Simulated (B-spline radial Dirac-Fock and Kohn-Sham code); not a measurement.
# How the binding energies of Fm⁵⁶⁺ add up

System: Fm⁵⁶⁺, [Kr] 4d8; nuclear rms radius 5.8852 fm (A = 257).

Calculated with a radial atomic solver, using ΔSCF Dirac-Fock with Breit, self-energy and vacuum polarisation, finite nucleus, configuration average. No correlation. Energies are counted from the vacuum level. Subshells whose hole state is unreliable or did not converge are left out.

All terms are in eV, carry their sign (relaxation lowers the binding energy) and add up to the binding energy; ⟨r⟩ is the mean radius of the orbital in the initial state.

```
subshell  −ε (Koopmans)  relaxation    Gaunt  retardation  self-energy  vacuum polarisation  binding energy  ⟨r⟩ (bohr)
      1s       146029.7      -77.51  -717.52        70.29      -483.92               137.66        144958.7       0.012
      2s        30797.4      -32.94   -93.70         7.75       -84.16                23.46         30617.8       0.049
   2p1/2        29863.8      -39.26  -154.86        13.73       -11.31                 3.78         29675.9       0.040
   2p3/2        24010.3      -31.56   -94.24        23.38        -7.92                -0.64         23899.3       0.051
      3s        10216.9       -9.70   -20.85         1.86       -20.18                 5.68         10173.7       0.128
   3p1/2         9796.6      -11.01   -33.16         2.41        -3.31                 1.03          9752.6       0.120
   3p3/2         8376.4       -8.53   -20.14         5.14        -2.30                -0.20          8350.4       0.139
      4s         4605.4       -1.69    -6.77         0.72        -6.44                 1.82          4593.1       0.262
   4p1/2         4409.0       -1.87   -10.39         0.84        -1.03                 0.34          4396.9       0.258
   4p3/2         3950.4       -1.42    -6.28         1.75        -0.75                -0.07          3943.7       0.287
      4d         3604.1       -1.56    -3.73         0.61         0.20                -0.07          3599.6       0.282
```

For the deepest level, K (1s), the Breit terms make up -0.446 % of the binding energy, QED -0.239 % and orbital relaxation -0.053 %.

Going to the tabulated ground configuration of the next ion removes an electron from N4,5 (4d), computed at 3599.6 eV. NIST lists 3561 ± 5 eV as the ionisation energy of this species (theoretical), -38.59 eV from the computed value. Where a p, d or f shell is open in either ion the computed value averages over both j values and all terms, while the table refers to the lowest levels; that difference holds spin-orbit splitting (largest in heavy or highly charged ions), term energies where several electrons share open shells, and correlation, and it can reach 10 % or more.
